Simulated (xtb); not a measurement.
C7H7, charge +1, singlet, from a rough starting geometry (a state made from the parent by changing its charge); GFN2-xTB (xtb).

Input for xtb:
```
$ xtb mol.xyz --gfn 2 --chrg 1 --opt vtight --json

# file mol.xyz
14

C      1.03708764    -0.65248648     0.68385317
C      1.67170103    -0.29325967    -0.40179528
C      0.39096749     0.59103074    -0.73406006
C     -0.80470650    -0.41648168    -0.98495930
C     -1.07903184    -1.02074916     0.07385715
C     -0.22391421    -0.40834730     1.16271060
C     -0.14599561     1.04247298     0.58305378
H      2.50530804    -0.53163964    -0.98306795
H      0.65095343     1.28806554    -1.49406629
H     -1.23248581    -0.53719957    -2.03430864
H     -1.87257044    -1.78026003     0.25477718
H     -0.51089742    -0.59668546     2.20102267
H      0.53375665     1.72384214     1.17127200
H     -1.12618615     1.52884303     0.58880168
```

The log (banner, timings and long lists left out):

```
   ID    Z sym.   atoms
    1    6 C      1-7
    2    1 H      8-14

           -------------------------------------------------
          |                Calculation Setup                |
           -------------------------------------------------

           -------------------------------------------------
          |                 G F N 2 - x T B                 |
           -------------------------------------------------

          ...................................................
          :                      SETUP                      :
          :.................................................:
          :  # basis functions                  35          :
          :  # atomic orbitals                  35          :
          :  # shells                           21          :
          :  # electrons                        34          :
          :  max. iterations                   250          :
          :  Hamiltonian                  GFN2-xTB          :
          :  restarted?                      false          :
          :  GBSA solvation                  false          :
          :  PC potential                    false          :
          :  electronic temp.          300.0000000     K    :
          :  accuracy                    1.0000000          :
          :  -> integral cutoff          0.2500000E+02      :
          :  -> integral neglect         0.1000000E-07      :
          :  -> SCF convergence          0.1000000E-05 Eh   :
          :  -> wf. convergence          0.1000000E-03 e    :
          :  Broyden damping             0.4000000          :
          :  net charge                          1          :
          :  unpaired electrons                  0          :
          ...................................................

 iter      E             dE          RMSdq      gap      omega  full diag
   1    -18.2153373 -0.182153E+02  0.507E+00    2.87       0.0  T
   2    -18.2218887 -0.655144E-02  0.325E+00    1.54       1.0  T
   3    -18.1708684  0.510203E-01  0.285E+00    2.65       1.0  T
   4    -18.2685599 -0.976914E-01  0.441E-01    2.06       1.0  T
   5    -18.2697864 -0.122657E-02  0.133E-01    1.94       1.0  T
   6    -18.2699931 -0.206700E-03  0.651E-02    1.97       1.0  T
   7    -18.2700134 -0.202364E-04  0.310E-02    1.98       1.0  T
   8    -18.2700160 -0.265642E-05  0.825E-03    1.98       3.2  T
   9    -18.2700168 -0.763295E-06  0.192E-03    1.98      13.9  T
  10    -18.2700168 -0.508268E-08  0.880E-04    1.98      30.4  T
  11    -18.2700168 -0.669984E-08  0.355E-04    1.98      75.4  T

   *** convergence criteria satisfied after 11 iterations ***

         :::::::::::::::::::::::::::::::::::::::::::::::::::::
         ::                     SUMMARY                     ::
         :::::::::::::::::::::::::::::::::::::::::::::::::::::
         :: total energy             -17.916145359604 Eh    ::
         :: gradient norm              0.231341675625 Eh/a0 ::
         :: HOMO-LUMO gap              1.977581807237 eV    ::
         ::.................................................::
         :: SCC energy               -18.270003585939 Eh    ::
         :: -> isotropic ES            0.099576136923 Eh    ::
         :: -> anisotropic ES         -0.015222855349 Eh    ::
         :: -> anisotropic XC          0.017526094215 Eh    ::
         :: -> dispersion             -0.008861891900 Eh    ::
         :: repulsion energy           0.353858226334 Eh    ::
         :: add. restraining           0.000000000000 Eh    ::
         :: total charge               1.000000000000 e     ::
         :::::::::::::::::::::::::::::::::::::::::::::::::::::

      -----------------------------------------------------------
     |                   =====================                   |
     |                        A N C O P T                        |
     |                   =====================                   |
     |               Approximate Normal Coordinate               |
     |                Rational Function Optimizer                |
      -----------------------------------------------------------
      -----------------------------------------------------------
     |                   =====================                   |
     |                        A N C O P T                        |
     |                   =====================                   |
     |               Approximate Normal Coordinate               |
     |                Rational Function Optimizer                |
      -----------------------------------------------------------

          ...................................................
          :                      SETUP                      :
          :.................................................:
          :   optimization level         verytight          :
          :   max. optcycles                   280          :
          :   ANC micro-cycles                  20          :
          :   degrees of freedom                36          :
          :.................................................:
          :   RF solver                   davidson          :
          :   write xtbopt.log                true          :
          :   linear?                        false          :
          :   energy convergence         0.1000000E-06 Eh   :
          :   grad. convergence          0.2000000E-03 Eh/α :
          :   maxmium RF displ.          1.0000000          :
          :   Hlow (freq-cutoff)         0.1000000E-01      :
          :   Hmax (freq-cutoff)         5.0000000          :
          :   S6 in model hess.         20.0000000          :
          ...................................................

generating ANC from exact Hessian ...
Using Lindh-Hessian (1995)
 Shifting diagonal of input Hessian by    0.0000000000000000
 Lowest  eigenvalues of input Hessian
    0.000000    0.000000    0.000000    0.000000    0.000000    0.000000
[...]
 * total energy  :   -17.9161454 Eh     change       -0.1156319E-08 Eh
 * total energy  :   -17.9365434 Eh     change       -0.2039803E-01 Eh
 * total energy  :   -17.9387614 Eh     change       -0.2218011E-02 Eh
 * total energy  :   -17.9390128 Eh     change       -0.2514384E-03 Eh
 * total energy  :   -17.9390951 Eh     change       -0.8223937E-04 Eh
 * total energy  :   -17.9391120 Eh     change       -0.1696861E-04 Eh
 * total energy  :   -17.9391211 Eh     change       -0.9088788E-05 Eh
 * total energy  :   -17.9391282 Eh     change       -0.7061184E-05 Eh
 * total energy  :   -17.9391322 Eh     change       -0.4001393E-05 Eh
 * total energy  :   -17.9391334 Eh     change       -0.1172644E-05 Eh
 * total energy  :   -17.9391336 Eh     change       -0.2222540E-06 Eh
 * total energy  :   -17.9391336 Eh     change       -0.5798050E-07 Eh
   *** GEOMETRY OPTIMIZATION CONVERGED AFTER 12 ITERATIONS ***
         :: total energy             -17.939133650688 Eh    ::
[...]
         :: total charge               1.000000000000 e     ::
         :::::::::::::::::::::::::::::::::::::::::::::::::::::

           -------------------------------------------------
          |                Property Printout                |
           -------------------------------------------------

    * Orbital Energies and Occupations

         #    Occupation            Energy/Eh            Energy/eV
      -------------------------------------------------------------
         1        2.0000           -0.9059652             -24.6526
       ...           ...                  ...                  ...
         5        2.0000           -0.7831784             -21.3114
         6        2.0000           -0.7690160             -20.9260
         7        2.0000           -0.7482307             -20.3604
         8        2.0000           -0.7403742             -20.1466
         9        2.0000           -0.7382993             -20.0901
        10        2.0000           -0.7107275             -19.3399
        11        2.0000           -0.7075223             -19.2527
        12        2.0000           -0.6695262             -18.2187
        13        2.0000           -0.6629377             -18.0395
        14        2.0000           -0.6559341             -17.8489
        15        2.0000           -0.6512651             -17.7218
        16        2.0000           -0.6340772             -17.2541
        17        2.0000           -0.6012145             -16.3599 (HOMO)
        18                         -0.5402380             -14.7006 (LUMO)
        19                         -0.4463515             -12.1458
        20                         -0.4044611             -11.0059
        21                         -0.2200836              -5.9888
        22                         -0.1770623              -4.8181
        23                         -0.1670372              -4.5453
        24                         -0.1513657              -4.1189
        25                         -0.1169191              -3.1815
        26                         -0.1138029              -3.0967
        27                         -0.0278805              -0.7587
        28                          0.0134688               0.3665
       ...                                ...                  ...
        35                          0.6314392              17.1823
      -------------------------------------------------------------
                  HL-Gap            0.0609764 Eh            1.6593 eV
             Fermi-level           -0.5707262 Eh          -15.5303 eV

     #   Z          covCN         q      C6AA      α(0)
     1   6 C        2.807     0.142    24.895     8.174
     2   6 C        2.884     0.008    27.833     8.649
     3   6 C        4.467     0.028    20.015     6.354
     4   6 C        2.972    -0.030    28.754     8.796
     5   6 C        2.993    -0.020    28.488     8.755
     6   6 C        3.999     0.009    20.353     6.409
     7   6 C        4.170    -0.051    21.394     6.569
     8   1 H        0.927     0.169     1.269     1.761
     9   1 H        0.925     0.136     1.490     1.909
    10   1 H        0.926     0.122     1.596     1.975
    11   1 H        0.926     0.120     1.610     1.984
    12   1 H        0.925     0.139     1.468     1.894
    13   1 H        0.925     0.105     1.737     2.061
    14   1 H        0.925     0.121     1.604     1.981

 Mol. C6AA /au·bohr⁶  :       1865.412254
 Mol. C8AA /au·bohr⁸  :      46571.923949
 Mol. α(0) /au        :         67.272245

Wiberg/Mayer (AO) data.
largest (>0.10) Wiberg bond orders for each atom

 ---------------------------------------------------------------------------
     #   Z sym  total        # sym  WBO       # sym  WBO       # sym  WBO
 ---------------------------------------------------------------------------
     1   6 C    3.685 --     2 C    2.086     6 C    1.086     3 C    0.265
                             7 C    0.109
     2   6 C    3.947 --     1 C    2.086     8 H    0.941     3 C    0.739
     3   6 C    3.911 --     4 C    0.972     7 C    0.950     9 H    0.929
                             2 C    0.739     1 C    0.265
     4   6 C    3.973 --     5 C    1.968     3 C    0.972    10 H    0.946
     5   6 C    3.969 --     4 C    1.968    11 H    0.954     6 C    0.924
     6   6 C    3.955 --     1 C    1.086    12 H    0.943     5 C    0.924
                             7 C    0.899
     7   6 C    3.957 --    13 H    0.968    14 H    0.953     3 C    0.950
                             6 C    0.899     1 C    0.109
     8   1 H    0.971 --     2 C    0.941
     9   1 H    0.981 --     3 C    0.929
    10   1 H    0.985 --     4 C    0.946
    11   1 H    0.986 --     5 C    0.954
    12   1 H    0.981 --     6 C    0.943
    13   1 H    0.989 --     7 C    0.968
    14   1 H    0.985 --     7 C    0.953
 ---------------------------------------------------------------------------

Topologies differ in total number of bonds
Writing topology from bond orders to xtbtopo.mol

molecular dipole:
                 x           y           z       tot (Debye)
 q only:        0.421      -0.000      -0.006
   full:        0.678      -0.085       0.063       1.744
molecular quadrupole (traceless):
                xx          xy          yy          xz          yz          zz
 q only:        1.839       1.075      -2.536      -2.172      -0.528       0.697
  q+dip:        2.035       1.748      -4.373      -3.522      -1.982       2.338
   full:        1.961       0.761      -3.075      -2.203      -1.430       1.114

optimized geometry written to: xtbopt.xyz

           -------------------------------------------------
          | TOTAL ENERGY              -17.939133650688 Eh   |
          | GRADIENT NORM               0.000057316871 Eh/α |
          | HOMO-LUMO GAP               1.659253077325 eV   |
           -------------------------------------------------

normal termination of xtb
```
